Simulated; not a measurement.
Cf2+, configuration [Rn] 5f10. All-electron calculation, scalar-relativistic Kohn-Sham, r2SCAN, spin-polarised, spherical densities, finite nucleus; open shells are filled with parallel spins first (spin-orbit coupling, left out, can overturn this in heavy ions); meta-GGA in the generalised Kohn-Sham scheme; Fermi nuclear charge, rms radius 5.84 fm (estimated from 0.836 A^(1/3) + 0.57 fm). Program: a radial shooting solver on a logarithmic mesh with Libxc functionals.

Unscreened Slater integrals over Kohn-Sham orbitals (cm^-1). They are taken over the spin-up orbitals.

integral    value
F0(5f,5f)  172930
F2(5f,5f)   84838
F4(5f,5f)   55080
F6(5f,5f)   40333
F0(5f,6p)  136900
F2(5f,6p)   59953
G2(5f,6p)   39513
G4(5f,6p)   29020
F0(5f,6s)  158990
G3(5f,6s)   49364
F0(6p,6p)  121230
F2(6p,6p)   66194
F0(6p,6s)  133160
G1(6p,6s)   81673
F0(6s,6s)  151360

Derived for the open shells (J is the average intra-shell exchange parameter used in DFT+U). 5f: F4/F2 = 0.649, F6/F2 = 0.475, J = (286 F2 + 195 F4 + 250 F6)/6435 = 7007 cm^-1.

The run behind this took 0.24 s (wall time) on one thread (processor not recorded).
